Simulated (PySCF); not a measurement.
Isomers of C7H16P2, one GFN2-xTB conformer each. Single-point energies are computed at PBE0/pcSseg-1 (PySCF, gas phase, no added dispersion term), electronic only.

Question: Rank them by PBE0/pcSseg-1 energy, lowest first (kcal/mol).
A. `[CH2:1]=[P:2]1([CH2:3][CH3:4])[CH2:5][CH2:6][PH:7][CH2:8][CH2:9]1` with C1–P2–C3–C4 180°, C1–P2–C5–C6 -54°, P2–C5–C6–P7 -71°, C5–C6–P7–C8 69°, C6–P7–C8–C9 -69°
B. `[CH3:1][CH:2]([CH3:3])[P:4]([CH2:5][PH2:6])[CH:7]1[CH2:8][CH2:9]1` with C1–C2–P4–C5 175°, C2–P4–C5–P6 -39°, P4–C5–P6–H -82° and -173°, C2–P4–C7–C8 -107°
C. `[CH2:1]=[C:2]([CH3:3])[P:4]([CH2:5][CH3:6])[CH2:7][CH2:8][PH2:9]` with C1–C2–P4–C5 -149°, C2–P4–C5–C6 178°, C2–P4–C7–C8 -69°, P4–C7–C8–P9 179°, C7–C8–P9–H 73° and 166°
D. `[CH2:1]=[CH:2][P:3]([CH2:4][PH2:5])[C:6]([CH3:7])([CH3:8])[CH3:9]` with C1–C2–P3–C4 -154°, C2–P3–C4–P5 79°, P3–C4–P5–H 45° and -47°
E. `[CH3:1][P:2]([CH3:3])[CH2:4][P:5]([CH3:6])[CH:7]1[CH2:8][CH2:9]1` with C1–P2–C4–P5 -72°, P2–C4–P5–C6 -73°, C4–P5–C7–C8 -96°
F. `[CH3:1][CH2:2][CH2:3][P:4]1[CH2:5][CH2:6][PH:7][CH2:8][CH2:9]1` with C1–C2–C3–P4 -177°, C2–C3–P4–C5 -175°, C3–P4–C5–C6 175°, P4–C5–C6–P7 -10°, C5–C6–P7–C8 -61°, C6–P7–C8–C9 76°
G. `[CH2:1]=[P@@:2]([CH3:3])(/[CH:4]=[CH:5]\[PH:6][CH3:7])[CH2:8][CH3:9]` with C1–P2–C4–C5 -25°, C4–C5–P6–C7 -157°, C1–P2–C8–C9 -49°
H. `[CH3:1][P:2]([CH3:3])/[P:4]=[CH:5]\[C:6]([CH3:7])([CH3:8])[CH3:9]` with C1–P2–P4–C5 147°
I. `[CH2:1]=[CH:2][CH2:3][P:4]([CH2:5][PH2:6])[CH2:7][CH2:8][CH3:9]` with C1–C2–C3–P4 -114°, C2–C3–P4–C5 178°, C3–P4–C5–P6 74°, P4–C5–P6–H 161° and 68°, C3–P4–C7–C8 -178°

Answer: F (0.0), H (0.4), E (2.6), C (10.2), D (11.8), I (12.0), B (12.8), A (22.0), G (43.5).

As drawn, the highest has a C=C bond outside aromatic rings, which the lowest lacks. Neighbours under 2.5 kcal/mol apart (CCCP1CCPCC1 and CP(C)/P=C\C(C)(C)C; CP(C)/P=C\C(C)(C)C and CP(C)CP(C)C1CC1; C=C(C)P(CC)CCP and C=CP(CP)C(C)(C)C; C=CP(CP)C(C)(C)C and C=CCP(CP)CCC; others) can change places with a better method, another conformer or zero-point energy. GFN2-xTB itself gives, in the same order: 0.0, 9.8, 19.3, 27.4, 28.2, 27.3, 21.4, 34.6, 60.6. Both levels put the same isomer lowest; measured from each level's own lowest isomer, the values differ by up to 17.2 kcal/mol (C=C(C)P(CC)CCP: 27.4 against 10.2).

Q: Which frontier levels, dipoles and rotational constants go with these structures?

A: 
```tsv
SMILES	HOMO (eV, PBE0/pcSseg-1)	LUMO (eV)	dipole (D)	A, B, C (MHz)
CCCP1CCPCC1	-5.70	0.25	2.24	2752, 594.8, 542.2
CP(C)/P=C\C(C)(C)C	-6.22	-1.59	0.67	2038, 669.0, 648.1
CP(C)CP(C)C1CC1	-6.51	0.85	1.53	2253, 574.0, 540.1
C=C(C)P(CC)CCP	-6.60	-0.07	0.85	1296, 672.0, 515.4
C=CP(CP)C(C)(C)C	-6.58	-0.43	1.83	1541, 791.8, 620.9
C=CCP(CP)CCC	-6.69	0.21	1.74	1075, 814.7, 513.8
CC(C)P(CP)C1CC1	-6.55	0.59	0.89	1220, 1007, 657.0
C=P1(CC)CCPCC1	-5.15	0.72	2.46	1712, 840.6, 796.0
C=[P@@](C)(/C=C\PC)CC	-4.92	-0.79	3.74	2167, 630.9, 594.9
```

Timing: 9 timed runs behind this (PBE0/pcSseg-1 NMR shielding; inputs of 25 atoms) took 55 s to 3.8 min of wall time each (median 85 s), on one thread of various Arm Neoverse processors (where recorded). Some hosts were shared with other jobs, which can slow a run.
